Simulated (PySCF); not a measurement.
Trends in electronic spectra. The calculation used PySCF 2.14.0, density-fitted response routines, TDDFT PBE0/def2-SVPD, vertical, gas phase, core orbitals frozen in the response. Geometries: GFN2-xTB; one conformer of each isolated species. Triplets are in the Tamm–Dancoff approximation. Ions are computed without counter-ions or solvent.

Question: Rank by computed lowest singlet excitation energy, lowest first.
A. `C/N=C/C1COC1` (C5H9NO)
B. `FC(F)(F)[C@@H]1CCC[NH2+]1` ([C5H9F3N]+)
C. `CO` (CH4O)
D. `C1C[NH+](CC(F)(F)F)C1` ([C5H9F3N]+)
E. `[C@@H]1(C(=O)NCC1)C` (C5H9NO)
F. `Cc1ncnc(F)c1Cl` (C5H4ClFN2)
G. `P[Si@H]1CC[SiH2]O1` (C2H9OPSi2)

Answer: F (4.74 eV), A (5.05 eV), E (5.73 eV), G (6.34 eV), C (6.93 eV), B (8.85 eV), D (9.18 eV).

```json
{"SMILES": "Cc1ncnc(F)c1Cl", "S1 (eV)": "4.74", "LUMO (eV)": "-1.54", "T1 (eV)": "4.17", "gap (eV)": "6.49", "HOMO (eV)": "-8.03", "first f ≥ 0.01 (nm)": "223", "S1 mainly": "H→L (99%)"}
{"SMILES": "C/N=C/C1COC1", "S1 (eV)": "5.05", "LUMO (eV)": "-0.31", "T1 (eV)": "4.22", "gap (eV)": "7.01", "HOMO (eV)": "-7.32", "first f ≥ 0.01 (nm)": "177", "S1 mainly": "H→L (94%)"}
{"SMILES": "C[C@@H]1CCNC1=O", "S1 (eV)": "5.73", "LUMO (eV)": "0.49", "T1 (eV)": "5.25", "gap (eV)": "7.63", "HOMO (eV)": "-7.15", "first f ≥ 0.01 (nm)": "173", "S1 mainly": "H→L+1 (49%)"}
{"SMILES": "P[Si@H]1CC[SiH2]O1", "S1 (eV)": "6.34", "LUMO (eV)": "0.07", "T1 (eV)": "5.56", "gap (eV)": "7.51", "HOMO (eV)": "-7.45", "first f ≥ 0.01 (nm)": "195", "S1 mainly": "H→L (48%)"}
{"SMILES": "CO", "S1 (eV)": "6.93", "LUMO (eV)": "0.59", "T1 (eV)": "6.59", "gap (eV)": "8.58", "HOMO (eV)": "-7.99", "first f ≥ 0.01 (nm)": "153", "S1 mainly": "H→L (97%)"}
{"SMILES": "FC(F)(F)[C@@H]1CCC[NH2+]1", "S1 (eV)": "8.85", "LUMO (eV)": "-4.58", "T1 (eV)": "8.71", "gap (eV)": "9.97", "HOMO (eV)": "-14.54", "first f ≥ 0.01 (nm)": "131", "S1 mainly": "H→L (98%)"}
{"SMILES": "FC(F)(F)C[NH+]1CCC1", "S1 (eV)": "9.18", "LUMO (eV)": "-4.39", "T1 (eV)": "8.95", "gap (eV)": "10.49", "HOMO (eV)": "-14.88", "first f ≥ 0.01 (nm)": "134", "S1 mainly": "H→L (96%)"}
```

H and L stand for HOMO and LUMO.

Mean S1 by what the SMILES shows (count): single bonds only 7.83 eV (4); a double or triple bond but no aromatic ring 5.39 eV (2).

Without π bonds the low states may be Rydberg-like; a valence basis with one diffuse set may place them up to an eV too high.

Cost: 7 timed runs behind this (TDDFT PBE0/def2-SVPD; inputs of 6 to 18 atoms) took 4 s to 1.7 min of wall time each (median 32 s), on one thread of various Arm Neoverse and Intel Xeon processors (where recorded). Some hosts were shared with other jobs, which can slow a run.
